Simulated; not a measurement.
Trial structure: W(O)2(OH) (intended: SMILES [O]=[W](=[O])[OH]), bond W1-O2 stretched by 0.5 A.

```xyz
5

W      0.2111    -0.3386     0.3078
O      2.2364    -0.8912    -0.3330
O     -0.3211    -1.1062     1.7228
O     -0.7995     0.8473    -0.5970
H     -1.3270     1.4888    -1.1006
```
Charge 0, spin multiplicity 2.

Task: Where does a relaxation with PBE0/def2-TZVP with def2 ECPs, unrestricted take it?

Result: After 22 energy evaluations the energy has fallen by 66.9 kcal/mol and the intended bonds are there. The end point (C1): minimum.

Final geometry:
```xyz
5

W      0.1632    -0.5743     0.1459
O      1.8255    -0.5415    -0.2318
O     -0.1106    -1.0963     1.7466
O     -1.0073     0.7228    -0.5506
H     -0.8708     1.4894    -1.1100
```

At the end point <S²> = 0.76. Spin–orbit coupling is left out, which matters for heavy atoms. The multiplicity was held at 2; other spin states were not compared, and one may lie lower. Bonds are judged by distance (1.2 times the sum of covalent radii, 1.32 for bridging hydrogen, 1.5 where pieces are held stiffly; atoms across a flat four-ring of two O, N, S or halogen bridges, and doubly bridged s-block atoms, are not joined).
